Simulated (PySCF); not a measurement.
Computed with B3LYP-D3(BJ)/def2-TZVP run with PySCF. Gas-phase values, no solvent. One relaxed conformer stands for a flexible species; it need not be the lowest. B3LYP has the VWN-RPA correlation part, as in Gaussian. Excitations are Tamm–Dancoff values on a coarser integration grid. The basis has no diffuse functions, so Rydberg states are missing or too high.

Reference species (SMILES): `NC(=B)N` (N–C–N–H torsion -64°, N–C–N–H torsion -64°) (neutral, multiplicity 1).

```
Quantity                Value
-------------------  --------
LUMO                 -1.75 eV
T1 excitation (TDA)   1.12 eV
```

Changed species: `[H]/N=C/NB` (H–B–N–C torsion 0°, B–N–C–N torsion 0°).

Problem. Give the shifts of the LUMO and T1 excitation (TDA).

Solution. the LUMO rises by 0.53 eV, to -1.22 eV; the T1 excitation (TDA) goes up by 3.24 eV, to 4.36 eV.
